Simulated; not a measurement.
Isoelectronic series with 66 electrons, all held in the configuration [Xe] 4f10 6s2, which need not be the ground one along the series. All-electron calculation, Dirac Kohn-Sham, BLYP, spin-unpolarised, spherical densities, finite nucleus; open shells are shared between the two j in proportion to 2j + 1; Fermi nuclear charge, rms radius of each element as measured or else 0.836 A^(1/3) + 0.57 fm. Program: a radial shooting solver on a logarithmic mesh with Libxc functionals. Total energies (hartree) and mean radii <r> (bohr):

ion    E (hartree)   4f7/2   4f5/2
Dy     -12167.9905  0.8950  0.8714
Er2+   -13097.8809  0.7368  0.7266
Yb4+   -14069.4731  0.6509  0.6432
Hf6+   -15083.2878  0.5899  0.5835
Os10+  -17240.2906  0.5044  0.4991
Pt12+  -18385.1172  0.4723  0.4673
Hg14+  -19575.3532  0.4448  0.4399
Pb16+  -20812.0609  0.4208  0.4161
Po18+  -22096.3213  0.3997  0.3951
Rn20+  -23429.2344  0.3808  0.3763
Ra22+  -24812.5490  0.3639  0.3594
Th24+  -26247.4116  0.3486  0.3441
U26+   -27735.4762  0.3346  0.3301
Pu28+  -29278.7122  0.3218  0.3173
Cm30+  -30879.7032  0.3100  0.3055
Cf32+  -32539.2832  0.2991  0.2946
Fm34+  -34260.2759  0.2890  0.2845
No36+  -36045.7014  0.2796  0.2751
Rf38+  -37897.6849  0.2708  0.2663

Estimate the row of W8+.

Answer. E (hartree) -16139.9844; 4f7/2 0.5427; 4f5/2 0.5370.

Timing: 20 timed runs behind this took 0.11 to 0.14 s of wall time each (median 0.12 s), on one thread (processor not recorded).
